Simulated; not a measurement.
Input:

Input:
```yaml
crystal:
  periodic: [false, false, false]
  atoms:
    - {symbol: Zr, position_ang: [-0.18544821, 0.12855980, -0.19408017]}
    - {symbol: O, position_ang: [1.56263140, -0.09477859, -0.41481558]}
    - {symbol: O, position_ang: [-0.63539036, -0.54802043, 1.38521642]}
basis:
  gaussian:
    orbitals: def2-TZVP
hamiltonian:
  xc: {name: PBE}
relax: {f_tol: 0.003, max_steps: 100}
```

Q: Which total energy does the run end on?

A: -197.49318 Eh (PBE/def2-TZVP). The basis has 102 functions.
